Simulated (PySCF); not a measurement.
Ga2(mu-Cl)2(Me)4 (C4H12Cl2Ga2), SMILES [CH3][Ga]([CH3])[Cl].[CH3][Ga]([CH3])[Cl] (of the two monomers; the molecule is their bridged dimer), neutral, multiplicity 1.

Geometry: PBE0-D3(BJ)/def2-SVP. The isomer is the one that the SMILES or the coordinates give; other isomers of the formula were not compared.

Two levels are set side by side: PBE/def2-SVP (PySCF) and CAM-B3LYP/def2-SVP (PySCF). Same geometry, gas phase. Differences are taken from unrounded values.

```
quantity                       PBE
---------------------------  -----
orbital gap (eV)              5.87
highest occupied level (eV)  -6.34
lowest empty level (eV)      -0.47
mean polarisability (bohr³)  117.4
```

Task: These are the PBE values. What does CAM-B3LYP give? (An estimate is asked for; the answer gives what the named calculation found.)

Result: 
```tsv
quantity	CAM-B3LYP	PBE minus CAM-B3LYP
orbital gap (eV)	10.23	-4.36
highest occupied level (eV)	-8.92	2.58
lowest empty level (eV)	1.31	-1.78
mean polarisability (bohr³)	111.8	5.6
```

PBE's occupied levels lie high since its potential decays too fast outside the molecule; exact exchange lowers them and widens the gap. Loosely held outer electrons make PBE densities more polarisable. Differences between two approximate levels are no errors against the true value.

Rough cost on one machine, each run with all the roots and properties that it gave: CAM-B3LYP against PBE within a factor of 2.
